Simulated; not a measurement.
`B[SiH2][CH2][InH2]` + `O=C/C=C\O` → `B/C=C/O` + `O=C[SiH2][CH2][InH2]`  (formal exchange of groups at a B–Si bond)

Gas-phase electronic energies from the program, PBE0-D4/def2-TZVP geometries. CCSD(T)/CBS is the MP2 limit (def2-TZVPP, def2-QZVPP) plus CCSD(T) − MP2 in def2-TZVPP, frozen cores. This one scheme is used for every species. Double bonds are as drawn, so ΔE can hold a change between cis and trans. Functionals use def2-TZVPP. Elements past krypton have def2 core potentials. For In outer-core shells are correlated without core-valence functions, which leaves a few kJ/mol of doubt a bond. Each species was taken in one conformer, which may not be the lowest.

CCSD(T)/CBS gives -3.6 kcal/mol.

Q: Another level gave -2.9 kcal/mol. Which?
A. MP2/def2-TZVPP
B. ωB97X-V/def2-TZVPP
C. CCSD/def2-TZVPP
D. r2SCAN-D4/def2-TZVPP

A: B. ωB97X-V -2.9, CCSD/def2-TZVPP -5.4, r2SCAN-D4 -0.6, MP2/def2-TZVPP -4.1 kcal/mol.

Largest T1 diagnostic among the species: 0.018.

In def2-TZVPP, CCSD(T) changes the Hartree–Fock value by +6.3 kcal/mol (the triples alone add +1.4 kcal/mol) and MP2 changes it by +6.1 kcal/mol. The D4 term adds +1.4 kcal/mol with B3LYP and +0.7 kcal/mol with PBE0; it sums over pairs of atoms, weighted by their polarisabilities, and B3LYP, whose exchange is more repulsive, gets the larger term.

B3LYP here is the variant with VWN-RPA as its local correlation; programs differ in this.

CCSD(T)/CBS has its own doubt, a few kJ/mol and more with outer-core shells, so smaller differences from it don't rank the levels.

Wall-clock times of runs on species here (9 to 12 atoms): PBE0-D4/def2-TZVPP single point (4 runs), 1.8 to 3.1 s each on 2 to 4 threads, plus one NVIDIA H100 GPU for one of the runs; PBE0-D4/def2-TZVP vibrational analysis, 84 s on 2 threads. They ran on AMD EPYC 7B13 or AMD EPYC 7R13 (where recorded). Some hosts and some GPUs were shared, so the times are rough. The program was a development build.
